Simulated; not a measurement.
`C[SiH2]Br` + `B1[NH][AlH][SiH2]1` → `C[N]1B[SiH2][AlH]1` + `[SiH3]Br` at 500 K and 1 bar (substitution at a C–Si bond).

Program: an electronic-structure code. Geometries: PBE0-D4/def2-TZVP. ΔE: electronic, gas phase. CCSD(T)/CBS is the MP2 limit (def2-TZVPP, def2-QZVPP) plus CCSD(T) − MP2 in def2-TZVPP, frozen cores. For Br outer-core shells are correlated without core-valence functions, which leaves a few kJ/mol of doubt a bond. Scalar relativity is left out up to krypton.

```
             species  CCSD(T)/CBS energy (Eh)  H − E (kJ/mol)  S (J/(mol·K))
         `C[SiH2]Br`              -2903.51417           178.6          357.2
`B1[NH][AlH][SiH2]1`               -613.62978           180.4          376.5
`C[N]1B[SiH2][AlH]1`               -652.87888           263.2          431.5
          `[SiH3]Br`              -2864.23411            91.6          294.2
```

H − E and S are ideal-gas, rigid-rotor, harmonic terms from PBE0-D4/def2-TZVP. 1 Eh = 2625.50 kJ/mol, R = 8.31446 J/(mol·K).

Q: By hand: ΔE, ΔH, ΔS and ΔG.

A: ΔE = (-652.87888) + (-2864.23411) − (-2903.51417) − (-613.62978) = 0.03096 Eh = 81.3 kJ/mol. Δ(H − E) = 263.2 + 91.6 − 178.6 − 180.4 = -4.2, so ΔH = 77.1 kJ/mol. ΔS = 431.5 + 294.2 − 357.2 − 376.5 = -8.0 J/(mol·K). ΔG = 77.1 − 500 × (-8.0)/1000 = 81.1 kJ/mol.

Q: By hand: the equilibrium constant, and the temperature at which ΔG would vanish if ΔH and ΔS stayed fixed.

A: log₁₀ K = −ΔG/(RT ln 10) = -8.5. ΔH and −TΔS have one sign here, so there is no such temperature.

The number of gas molecules stays the same, so ΔS is small and ΔH decides. A doubt of 5 kJ/mol in ΔE shifts log₁₀ K by 0.5 here. Modes under 60 cm⁻¹, often nearly free rotors, make the harmonic entropy too high. These are equilibria of isolated gas molecules and say nothing of rates. Largest T1 diagnostic: 0.015 (customary marks: 0.02 for closed shells, 0.045 for open ones).

Wall-clock times of runs on species here (5 to 12 atoms): PBE0-D4/def2-TZVPP single point (4 runs), 0.9 to 3.6 s each on 2 to 4 threads; MP2/def2-QZVPP single point (3 runs), 8 to 27 s each on 2 to 4 threads; CCSD(T)/def2-TZVPP single point (4 runs), 6.5 s to 2.4 min each on 2 to 4 threads; CCSD(T)/def2-QZVPP single point, 89 s on 4 threads. They ran on Arm Neoverse V1 or Intel Xeon 6975P-C (where recorded). Some hosts were shared, so the times are rough. The program was a development build.
